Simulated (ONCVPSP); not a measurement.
**Lr (Z = 103), ONCV: configuration errors across variants**

* Element: Lr (Z = 103)
* Generator: ONCVPSP 4.0.1
* Type: optimised norm-conserving Vanderbilt (ONCV)
* Functional: PBE
* Relativity: scalar-relativistic
* Frozen core: [Rn]
* Valence charge: 17
* Reference configuration: 5f13 6d1 7s2 7p1
* Partial waves: 7s: rc 2.70 bohr, ncon 3, nbas 6, qcut 2.3 1/bohr, 2 projectors, debl 0.4 Ha; 7p: rc 3.30 bohr, ncon 4, nbas 8, qcut 2.8 1/bohr, 2 projectors, debl 1.3 Ha; 6d: rc 3.20 bohr, ncon 4, nbas 9, qcut 5.9 1/bohr, 3 projectors, debl 3.2 Ha; 5f: rc 1.05 bohr, ncon 3, nbas 7, qcut 18.9 1/bohr, 3 projectors, debl 2.1 Ha
* Local potential: polynomial inside 0.95 bohr (lpopt 3, dvloc0 0 Ha)
* Core correction: none

All-electron excitation energies from the reference (eV): (1) 5f14 6d0 7s2 7p1 -13.464; (2) 5f14 6d0 7s2 7p0 -9.600; (3) 5f14 6d0 7s1 7p0 5.216; (4) 5f14 6d1 7s1 7p0 -6.071.

2 further variants failed, have other tests or too few solved ones, and are left out.

A true bound ghost makes a file unfit for plane-wave use even where its test errors are small: the radial tests pick states by their node count and pass the ghost by.

Errors AE − PS in meV (a dash: test not solved or not reliable):

```csv
change,(1),(2),(3),(4),bound ghosts,GHOST(+) flags above zero
base,-460,-528,-430,-740,"s, p","p, d"
"local potential polynomial inside 1.05 bohr (lpopt 5, dvloc0 2 Ha)",-463,-531,-433,-740,"s, p","p, d"
p: nbas 9,-460,-531,-430,-740,"s, p","p, d"
"local potential polynomial inside 0.95 bohr (lpopt 3, dvloc0 9.5 Ha)",-449,-517,-419,-732,"s, p","s, p"
```

(1) Give the same row for: d: rc 2.64.

## Answers

(1) -460, -531, -430, -740; bound ghosts: s, p; GHOST(+) flags above zero: p, d.

Cost: 5 timed runs behind this took 6.7 to 7 s of wall time each (median 6.9 s), on one thread (processor not recorded).
